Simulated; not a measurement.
Species: the bohrium ion Bh+. Configuration: [Rn] 5f14 6d4 7s2 (the NIST ground configuration).

All-electron calculation, scalar-relativistic Kohn-Sham, LDA (Slater exchange, Perdew-Wang correlation), spin-polarised, spherical densities, finite nucleus; open shells are filled with parallel spins first (spin-orbit coupling, left out, can overturn this in heavy ions); Fermi nuclear charge, rms radius 5.97 fm (estimated from 0.836 A^(1/3) + 0.57 fm). Program: a radial shooting solver on a logarithmic mesh with Libxc functionals.

Energy parts (eV):
part                       energy
total                 -1128183.74
kinetic                1438248.01
electron-nucleus      -2957171.83
Hartree                 407220.41
exchange-correlation    -16480.33

Orbitals (lengths in bohr, moments of r in powers of bohr; <r^-3> diverges for s and p1/2; r(max) is where P^2 peaks):
orbital  occ.  eigenvalue (eV)  <r^-3>   <1/r>    r(max)
1s up       1        -169751.9       -   166.7  0.005946
1s down     1        -169751.9       -   166.7  0.005946
2s up       1        -33802.73       -   39.38   0.03750
2s down     1        -33802.63       -   39.38   0.03750
2p up       3        -26215.21   93170   29.46   0.03390
2p down     3        -26215.13   93170   29.46   0.03390
3s up       1        -8942.864       -   14.20    0.1077
3s down     1        -8942.822       -   14.20    0.1077
3p up       3        -6903.327   24030   11.50    0.1147
3p down     3        -6903.284   24030   11.50    0.1147
3d up       5        -5538.037    2256   10.43   0.09467
3d down     5        -5537.969    2256   10.43   0.09467
4s up       1        -2487.261       -   6.227    0.2387
4s down     1        -2487.180       -   6.227    0.2387
4p up       3        -1825.713    6826   5.188    0.2633
4p down     3        -1825.635    6825   5.188    0.2633
4d up       5        -1305.889   600.2   4.660    0.2659
4d down     5        -1305.799   600.2   4.660    0.2659
4f up       7        -804.3679   140.4   4.312    0.2249
4f down     7        -804.2835   140.4   4.313    0.2249
5s up       1        -617.5513       -   2.932    0.4787
5s down     1        -617.3763       -   2.932    0.4787
5p up       3        -399.8495    1883   2.437    0.5429
5p down     3        -399.6842    1882   2.437    0.5429
5d up       5        -215.0472   142.7   2.065    0.6002
5d down     5        -214.8584   142.8   2.065    0.6002
6s up       1        -107.7328       -   1.280    0.9754
6s down     1        -106.8243       -   1.287    0.9733
6p up       3         -54.1024   323.0  0.9799     1.190
6p down     3         -52.4879   330.6  0.9885     1.183
5f up       7         -46.0005   21.50   1.573    0.6866
5f down     7         -45.5329   21.70   1.580    0.6860
7s up       1         -15.8791       -  0.4757     2.339
7s down     1         -14.2149       -  0.4593     2.379
6d up       4         -14.0724   12.03  0.6295     1.637
6d down     0         -12.0327   11.84  0.6213     1.628

The highest occupied level is 6d up at -14.072 eV. For comparison, the ionisation energy in NIST's Atomic Spectra Database is 17.5 eV (semi-empirical). In exact Kohn-Sham theory the highest level is minus the ionisation energy, but local and semilocal functionals leave it too shallow, through self-interaction and a potential that decays too fast; potentials with the right tail come closer. The electron density at the nucleus is 2.554e+07 e/bohr^3 (large components only). Summed over all electrons, <r^2> = 71.69 bohr^2, which gives a Langevin (diamagnetic) susceptibility term of -56.8 x 10^-6 cm^3/mol. The density falls to 0.001 e/bohr^3 at r = 4.36 bohr. Spin moment in Bohr magnetons: 4. The spin density at the nucleus is -2.64 e/bohr^3 (1s -0.71, 2s -4.89, 3s 1.45, 4s 1.87, 5s 0.14, 6s -96.41, 7s 95.91).

The run behind this took 0.37 s on one thread (processor not recorded).
